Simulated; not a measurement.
A set of 12 reactions (substitution), with CCSD(T)/CBS values in kJ/mol:

```tsv
reaction	ΔE
`N#CCC1CO1` + `CCO` → `CCOCC#N` + `C1CO1`	62.2
`C[CH2][GeH]([SiH3])[Cl]` + `C[Si](O)(F)F` → `CCO[Si](C)(F)F` + `[SiH3][GeH2][Cl]`	78.6
`CC(F)OCCF` + HI → `FCCI` + `CC(O)F`	-40.8
`[CH3][In]([OH])[Cl]` + `NC[TeH]` → `CNC[TeH]` + `[OH][InH][Cl]`	54.1
`CCC[SiH2]O` + H₂S → `O[SiH2]CS` + `CC`	0.0
`[BH2][AlH][O]C` + `CC(=O)[SeH]` → `C[Se]C(C)=O` + `[BH2][AlH][OH]`	-63.3
`CC(F)OCCF` + `OCCCF` → `FCCCOCF` + `COC(C)F`	6.9
`C[SiH](C)[SnH3]` + `O[SiH](O)F` → `CO[SiH](O)F` + `C[SiH2][SnH3]`	99.8
`CC(C)(F)C=O` + NH₃ → `NC=O` + `CC(C)F`	-39.3
`[CH3][Mg][NH2]` + `COB(O)F` → `COB(F)OC` + `[NH2][MgH]`	89.3
`CC(=N)S` + H–F → `N=C(F)S` + CH₄	33.4
`FC1([SiH3])N[SiH2]1` + H–F → `FC1(F)N[SiH2]1` + SiH₄	43.8
```

Gas-phase electronic energies from the program, PBE0-D4/def2-TZVP geometries. CCSD(T)/CBS is the MP2 limit (def2-TZVPP, def2-QZVPP) plus CCSD(T) − MP2 in def2-TZVPP, frozen cores. This one scheme is used for every species. Functionals use def2-TZVPP. B3LYP here is the variant with VWN-RPA as its local correlation; programs differ in this. Elements past krypton have def2 core potentials. For Ge, I, In, Mg, Se, Sn, Te outer-core shells are correlated without core-valence functions, which leaves a few kJ/mol of doubt a bond. Scalar relativity is left out up to krypton. Each species was taken in one conformer, which may not be the lowest.

Question: Give the mean, mean absolute and largest difference (level minus CCSD(T)/CBS, kJ/mol) for: r2SCAN-D4, PBE0-D4, B3LYP-D4, ωB97X-V, ωB97M-V, B2PLYP, r2SCAN, PBE0, B3LYP, HF/def2-TZVPP, CCSD/def2-TZVPP, MP2/def2-QZVPP, HF/CBS(def2), CCSD/CBS(def2). (Best estimate.)

Answer: The calculation gave: 
```tsv
level	mean	mean absolute	largest
r2SCAN-D4	-7.1	9.4	-23.9
PBE0-D4	-5.5	7.5	-17.0
B3LYP-D4	-7.5	10.7	-19.1
ωB97X-V	-7.4	11.1	-21.6
ωB97M-V	-5.1	7.8	-18.1
B2PLYP	-6.1	8.2	-17.1
r2SCAN	-7.5	9.7	-25.0
PBE0	-6.6	8.7	-21.0
B3LYP	-9.4	13.0	-26.0
HF/def2-TZVPP	-11.7	17.9	-40.8
CCSD/def2-TZVPP	-2.5	5.7	-13.2
MP2/def2-QZVPP	1.9	5.1	9.0
HF/CBS(def2)	-11.8	17.9	-39.8
CCSD/CBS(def2)	-0.4	1.7	-3.7
```

The largest T1 diagnostic in the set is 0.016, for `NC=O` (customary mark 0.02).

CCSD(T)/CBS is a level of theory with its own doubt, and the functionals carry their triple-zeta basis error, so these figures describe this set and don't rank the functionals.

Wall times of runs on species here (2 to 15 atoms): PBE0-D4/def2-TZVPP single point (46 runs), 0.15 to 14 s each on 2 to 4 threads, plus one NVIDIA H100 GPU for 5 of the runs; wB97X-V/def2-TZVPP single point (46 runs), 0.4 to 22 s each on 2 to 4 threads, plus one NVIDIA H100 GPU for 5 of the runs; MP2/def2-QZVPP single point (36 runs), 3.3 to 53 s each on 2 to 4 threads, plus one NVIDIA H100 GPU for 6 of the runs; PBE0-D4/def2-TZVP vibrational analysis (36 runs), 1.2 s to 3.9 min each on 2 to 4 threads. They ran on various AMD EPYC, Arm Neoverse and Intel Xeon processors (where recorded). Some hosts and some GPUs were shared, and the program was a development build.
